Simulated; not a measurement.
Gas-phase electronic energies from the program, PBE0-D4/def2-TZVP geometries. CBS: MP2 limit from def2 TZ/QZ plus the TZ coupled-cluster correction, frozen cores. DFT in def2-TZVPP. B3LYP here is the variant with VWN-RPA as its local correlation; programs differ in this. Scalar relativity is left out up to krypton. One conformer a species, not always the lowest.

Reaction (ligand exchange at a Zn–O bond): `F[SiH2][O][ZnH]` + `OCF` → `FC[O][ZnH]` + `O[SiH2]F`

```tsv
level	ΔE (kJ/mol)	difference from CCSD(T)/CBS
PBE-D4	14.8	-3.8
r2SCAN-D4	13.9	-4.7
PBE0-D4	17.9	-0.7
B3LYP-D4	18.4	-0.2
ωB97X-V	16.9	-1.7
ωB97M-V	15.8	-2.8
B2PLYP	18.5	-0.1
PBE	14.6	-4.0
r2SCAN	13.8	-4.8
PBE0	17.7	-0.9
B3LYP	18.1	-0.5
HF/def2-TZVPP	23.8	5.2
MP2/def2-TZVPP	19.8	1.2
SCS-MP2/def2-TZVPP	20.8	2.2
CCSD/def2-TZVPP	20.2	1.6
CCSD(T)/def2-TZVPP	18.5	-0.1
HF/def2-QZVPP	24.8	6.2
MP2/def2-QZVPP	20.1	1.5
SCS-MP2/def2-QZVPP	21.2	2.6
HF/CBS(def2)	25.0	6.4
MP2/CBS(def2)	19.8	1.2
CCSD/CBS(def2)	20.2	1.6
CCSD(T)/CBS	18.6	0
```

Largest T1 diagnostic among the species: 0.016.

In def2-TZVPP, CCSD(T) changes the Hartree–Fock value by −5.3 kJ/mol (the triples alone add −1.7 kJ/mol) and MP2 changes it by −4.1 kJ/mol. From PBE to PBE0 (25 % exact exchange), in def2-TZVPP and without D4, ΔE moves by +3.1 kJ/mol.

CCSD(T)/CBS has its own doubt, a few kJ/mol, so smaller differences from it don't rank the levels.

Wall-clock times of runs on species here (6 to 7 atoms): PBE-D4/def2-TZVPP single point (4 runs), 0.85 to 2.2 s each on 2 to 4 threads; PBE0-D4/def2-TZVP vibrational analysis (3 runs), 24 to 86 s each on 2 threads. They ran on AMD EPYC 9B14 or Arm Neoverse V1 (where recorded). Some hosts were shared, so the times are rough. The program was a development build.
